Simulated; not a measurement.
A made-up structure of C$_{2}$H$_{4}$BS (charge -1), singlet:

```xyz
8
angstrom
C -2.3305 -0.5064 -0.4500
B -1.0453 -0.7851 -0.3186
S 0.7001 -1.1716 -0.1417
C 1.4009 0.4444 0.2998
H -3.3726 -0.2865 -0.5579
H 1.7752 -2.0014 -0.0689
H 2.4803 0.3250 0.4347
H 0.9561 0.8104 1.2269
```

It is relaxed with PBE-D4/def2-SVPD and then PBE0-D4/def2-TZVPD. Atoms count as bonded within 1.22 times the sum of their covalent radii (H–H: 0.88 Å). The end point is not checked to be a true minimum.

(1) Does its bonding change? (A judgement: the text doesn't fix the answer.)

Results:

(1) By the calculation: No: no bond forms or breaks.

Where it ends: The first stage lowers the energy by 2.06 eV in 12 steps. It ends as C₂H₄BS ([CH][B][SH][CH2]), total charge -1:
```
8
angstrom
C -2.2737 -0.6688 -0.4852
B -0.9621 -0.6510 -0.4222
S 0.8411 -0.7788 -0.4394
C 1.5671 0.4815 0.4159
H -3.3428 -0.6585 -0.5304
H 0.8707 -2.0292 0.1922
H 2.6439 0.4924 0.2601
H 1.2202 0.6410 1.4332
```

Labels in which every atom is bracketed show which atoms are joined, not bond orders.

For scale, one of the runs: PBE0-D4/def2-TZVPD relaxation, 193 basis functions, launched by `dft run in.yaml --threads 2 --pin off --events-out ev --progress --plain --max-ram 4352MiB`. The run took about 13 s on 2 CPU threads of an AMD EPYC 9R45 (shared host).
